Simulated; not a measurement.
Neutral roentgenium, configuration [Rn] 5f14 6d10 7s1 (a chosen configuration; the ground configuration is not known). Calculated with a radial shooting solver on a logarithmic mesh with Libxc functionals: scalar-relativistic Kohn-Sham, LDA (Slater exchange, Perdew-Wang correlation), spin-polarised, spherical densities, finite nucleus; open shells are filled with parallel spins first (spin-orbit coupling, left out, can overturn this in heavy ions); Fermi nuclear charge, rms radius 6.05 fm (estimated from 0.836 A^(1/3) + 0.57 fm).

Normalised radial functions P(r) = r R(r), r in bohr:

r,5f down,6p down,7s down
0.0004509,0.0000,0.0017,0.0322
0.0007229,0.0000,0.0036,0.0412
0.00115,0.0000,0.0072,0.0508
0.001843,0.0000,0.0146,0.0598
0.002932,0.0000,0.0288,0.0643
0.0047,0.0000,0.0559,0.0580
0.007475,0.0002,0.1018,0.0325
0.01198,0.0010,0.1686,-0.0179
0.01906,0.0051,0.2272,-0.0750
0.03056,0.0237,0.1915,-0.0819
0.0486,0.0921,-0.0375,0.0207
0.07791,0.2887,-0.3051,0.1258
0.1239,0.6176,-0.0605,-0.0258
0.1986,0.6979,0.4272,-0.1566
0.3159,-0.0839,-0.1749,0.1757
0.5065,-1.1618,-0.4977,0.0301
0.8056,-1.1354,0.7344,-0.3499
1.291,-0.4434,0.9981,0.2346
2.054,-0.0750,0.3292,0.7163
3.293,-0.0043,0.0314,0.4891
5.237,-0.0001,0.0006,0.1406
8.396,0.0000,0.0000,0.0133

5f down: eigenvalue -63.271 eV, 1 radial node at r = 0.305 bohr, <r> = 0.730 bohr, 90 % of the charge inside 1.10 bohr. 6p down: eigenvalue -56.398 eV, 4 radial nodes at r = 0.0459, 0.130, 0.291, 0.625 bohr, <r> = 1.20 bohr, 90 % of the charge inside 1.71 bohr. 7s down (empty): eigenvalue -8.344 eV, 6 radial nodes at r = 0.0104, 0.0454, 0.118, 0.255, 0.519, 1.12 bohr, <r> = 2.57 bohr, 90 % of the charge inside 3.81 bohr.

Run time: the run behind this took 0.47 s of wall time on one thread (processor not recorded).
